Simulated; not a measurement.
Reactions of CH5NSSn, SMILES `C[S][Sn][NH2]`.

Calculated with an electronic-structure code (gas phase, PBE0-D4/def2-TZVP geometries, no zero-point term in ΔE). CCSD(T)/CBS is the MP2 limit (def2-TZVPP, def2-QZVPP) plus CCSD(T) − MP2 in def2-TZVPP, frozen cores. This one scheme is used for every species. DFT in def2-TZVPP. Elements past krypton have def2 core potentials. For Ag, Ge, Sb, Sn outer-core shells are correlated without core-valence functions, which leaves a few kJ/mol of doubt a bond. Scalar relativity is left out up to krypton. One conformer a species, not always the lowest.

| reaction | PBE0-D4 (eV) | ωB97M-V (eV) | CCSD(T)/CBS(def2) (eV) |
| --- | --- | --- | --- |
| `C[S][Sn][NH2]` + `[SiH3]N[SiH3]` → `[NH2][Sn][N]([SiH3])[SiH3]` + CH₃SH | 0.44 | 0.39 | 0.34 |
| `C[S][Sn][NH2]` + `[SiH3][N]([SiH3])[Ag]` → `[NH2][Sn][N]([SiH3])[SiH3]` + `C[S][Ag]` | -0.45 | -0.42 | -0.48 |
| `C[S][Sn][NH2]` + CH₄ → `[CH3][Sn][NH2]` + CH₃SH | 1.36 | 1.28 | 1.32 |
| `C[S][Sn][NH2]` + NH₃ → `[NH2][Sn][NH2]` + CH₃SH | 0.71 | 0.61 | 0.66 |
| `C[S][Sn][NH2]` + `[CH3][Ge]([OH])([OH])[Cl]` → `C[O][Ge]([CH3])([OH])[Cl]` + `[NH2][Sn][SH]` | 0.34 | 0.30 | 0.34 |
| `C[S][Sn][NH2]` + `FBBF` → `C[S][Sn][F]` + `NBBF` | -0.87 | -0.86 | -0.82 |
| `C[S][Sn][NH2]` + `[SH][SbH2]` → `C[S][SbH2]` + `[NH2][Sn][SH]` | -0.07 | -0.07 | -0.06 |

Largest T1 diagnostic: 0.022, for `C[S][Ag]`.

Wall times of runs on species here (4 to 13 atoms): PBE0-D4/def2-TZVPP single point (18 runs), 0.25 to 7.5 s each on 2 to 4 threads, plus one NVIDIA H100 GPU for one of the runs; PBE0-D4/def2-TZVP vibrational analysis (17 runs), 1.7 s to 3.1 min each on 2 to 4 threads. They ran on various AMD EPYC, Arm Neoverse and Intel Xeon processors (where recorded). Some hosts and some GPUs were shared, so the times are rough. The program was a development build.
